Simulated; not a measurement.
Program: an electronic-structure code. Geometries: PBE0-D4/def2-TZVP. ΔE: electronic, gas phase. CBS: MP2 limit from def2 TZ/QZ plus the TZ coupled-cluster correction, frozen cores. This one scheme is used for every species. DFT in def2-TZVPP. B3LYP here is the variant with VWN-RPA as its local correlation; programs differ in this. One conformer a species, not always the lowest.

Consider the substitution at a C–C bond: `CC1[SiH2][SiH2]1` + CH₃OH → `COC1[SiH2][SiH2]1` + CH₄.

Task: Is it downhill or uphill in electronic energy at CCSD(T)/CBS, and by how much? (Best estimate.)

Result: The calculation gave: Uphill: ΔE = +45.4 kJ/mol.

Task: What do these levels give: PBE-D4, PBE0-D4, B3LYP-D4, ωB97X-V, B2PLYP, HF/def2-TZVPP, SCS-MP2/def2-TZVPP, CCSD/def2-TZVPP, CCSD(T)/def2-TZVPP, MP2/def2-QZVPP, SCS-MP2/def2-QZVPP, CCSD/CBS(def2)? (Best estimate.)

Result: The calculation gave: PBE-D4 34.6, PBE0-D4 41.6, B3LYP-D4 34.8, ωB97X-V 39.7, B2PLYP 39.9, HF/def2-TZVPP 46.0, SCS-MP2/def2-TZVPP 46.3, CCSD/def2-TZVPP 45.7, CCSD(T)/def2-TZVPP 43.4, MP2/def2-QZVPP 49.6, SCS-MP2/def2-QZVPP 47.7, CCSD/CBS(def2) 47.7 kJ/mol.

Largest T1 diagnostic among the species: 0.013.

From PBE to PBE0 (25 % exact exchange), in def2-TZVPP and without D4, ΔE moves by +7.0 kJ/mol.

Wall times of runs on species here (5 to 13 atoms): PBE-D4/def2-TZVPP single point (4 runs), 0.3 to 3 s each on 2 to 4 threads; CCSD(T)/def2-QZVPP single point (2 runs), 4.8 to 87 s each on 2 threads. They ran on AMD EPYC 7R43 or Intel Xeon 6975P-C (where recorded). Some hosts were shared with other jobs. The program was a development build.
